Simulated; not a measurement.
Polarisabilities and homonuclear dispersion coefficients (atomic units). Calculated with a radial shooting solver on a logarithmic mesh with Libxc functionals: non-relativistic Kohn-Sham, LDA (Slater exchange, VWN5 correlation), spin-polarised, spherical densities, point nucleus; open shells are filled with parallel spins first (spin-orbit coupling, left out, can overturn this in heavy ions). Response by self-consistent Sternheimer equations with the Hartree and adiabatic LDA kernel. For heavy and open-shell atoms this level of theory can miss by tens of per cent. "Uncoupled" leaves out the induced potential. Quadrupole and octupole values are given only where no p, d or f shell is open. The Sternheimer factor gamma scales a distant field gradient at the nucleus by 1 - gamma.

species      configuration  alpha1 (bohr^3)  alpha1, uncoupled  alpha2 (bohr^5)  alpha3 (bohr^7)     C6     C8  Sternheimer gamma  recommended alpha1
Sr+               [Kr] 5s1            87.52              111.9             2079            16670  734.3  61100              -4.23                   -
Ti            [Ar] 3d2 4s2            97.91              186.9                -                -   1108      -                  -           87 +/- 10
I3+      [Kr] 4d10 5s2 5p2            10.67              19.00                -                -  60.43      -                  -                   -
Sn       [Kr] 4d10 5s2 5p2            59.67              91.57                -                -  657.0      -                  -            53 +/- 6
Ru            [Kr] 4d7 5s1            63.38              105.4                -                -  588.1      -                  -           72 +/- 10
Te       [Kr] 4d10 5s2 5p4            40.79              65.62                -                -  451.6      -                  -            38 +/- 4
Nb            [Kr] 4d4 5s1            92.71              159.9                -                -   1031      -                  -            98 +/- 8

Recommended values: Schwerdtfeger and Nagle, table of static dipole polarisabilities (2023 update), measured or computed.

Beside tabulated values, note that relativity, absent from the non-relativistic runs, is large for the heavy elements.

Time and hardware: 7 timed runs behind this took 0.77 to 1.6 s of wall time each (median 1.4 s), on one thread (processor not recorded).
